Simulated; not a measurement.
CH6GeOSi (`C1[O][GeH2][SiH2]1`). Total charge 0; spin multiplicity 1.

Cartesian coordinates in Å:
```
C -0.9287 0.6712 0.5480
O -0.1214 1.3873 -0.3958
Ge 1.1130 0.1959 -1.0050
Si -0.1669 -1.0897 0.5197
H -0.8700 1.1467 1.5341
H -1.9794 0.6892 0.2365
H 2.5362 0.6917 -0.6777
H 0.9865 0.0380 -2.5337
H -1.0369 -2.1749 -0.0085
H 0.4675 -1.5554 1.7824
```

Question: What are the harmonic wavenumbers in cm⁻¹ at PBE0-D4/def2-TZVP (finite differences of forces, unscaled)? (Best estimate.)

Answer: The calculation gave: 46, 328, 342, 399, 463, 570, 603, 628, 674, 695, 769, 837, 882, 940, 1031, 1202, 1262, 1473, 2125, 2127, 2210, 2224, 3024, 3066.

Question: Is this a minimum?

Answer: Yes, all 24 modes are real.

Question: Give the ideal-gas thermochemistry at 298.15 K and 1 bar (rigid rotor, harmonic oscillator; point group Cs, symmetry number 1).

Answer: Zero-point energy 167.0 kJ/mol; H(298) − E = 185.3 kJ/mol; entropy 331.3 J/(mol·K), of which translation 170.0, rotation 110.8, vibration 50.4; G(298) − E = 86.6 kJ/mol. Modes under 100 cm⁻¹ are hindered rotations or soft bends, so the harmonic entropy is rough.

Wall times of runs on this molecule (10 atoms): PBE0-D4/def2-TZVP relaxation, 12 s; PBE0-D4/def2-TZVP vibrational analysis, 73 s. They ran on 4 threads of Intel Xeon 6975P-C. The hosts were shared, and the program was a development build.
